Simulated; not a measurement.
Isolated molecules relaxed with PBE0-D4/def2-TZVP; ΔE leaves out vibrations. CCSD(T)/CBS is the MP2 limit (def2-TZVPP, def2-QZVPP) plus CCSD(T) − MP2 in def2-TZVPP, frozen cores. Double bonds are as drawn, so ΔE can hold a change between cis and trans. Functionals use def2-TZVPP. B3LYP here is the variant with VWN-RPA as its local correlation; programs differ in this. For Se outer-core shells are correlated without core-valence functions, which leaves a few kJ/mol of doubt a bond. Scalar relativity is left out up to krypton. Each species was taken in one conformer, which may not be the lowest.

Consider the redistribution: `C=C/N=C\[SeH]` + `BNC(C)O` → `CC(O)[SeH]` + `BN/C=N/C=C`.

Question: Is it downhill or uphill in electronic energy at CCSD(T)/CBS, and by how much? (Best estimate.)

Answer: the program gave: Uphill: ΔE = +4.7 kcal/mol.

Question: What do these levels give: B3LYP-D4, ωB97X-V, MP2/def2-TZVPP, CCSD/def2-TZVPP, CCSD(T)/def2-TZVPP, MP2/def2-QZVPP? (Estimate.)

Answer: Computed: B3LYP-D4 4.6, ωB97X-V 3.5, MP2/def2-TZVPP 5.0, CCSD/def2-TZVPP 4.2, CCSD(T)/def2-TZVPP 4.9, MP2/def2-QZVPP 4.9 kcal/mol.

Largest T1 diagnostic among the species: 0.015.

From PBE to PBE0 (25 % exact exchange), in def2-TZVPP and without D4, ΔE moves by −1.2 kcal/mol. The D4 term adds +0.8 kcal/mol with B3LYP and +0.4 kcal/mol with PBE0; it sums over pairs of atoms, weighted by their polarisabilities, and B3LYP, whose exchange is more repulsive, gets the larger term.

Wall-clock times of runs on species here (10 to 13 atoms): PBE0-D4/def2-TZVPP single point (4 runs), 2.2 to 3.6 s each; wB97X-V/def2-TZVPP single point (4 runs), 6.5 to 9 s each; MP2/def2-QZVPP single point (4 runs), 16 to 46 s each; CCSD(T)/def2-TZVPP single point (4 runs), 1.8 to 5.6 min each. They ran on 4 threads of Arm Neoverse V1 or Arm Neoverse V2. The hosts were shared with other jobs. The program was a development build.
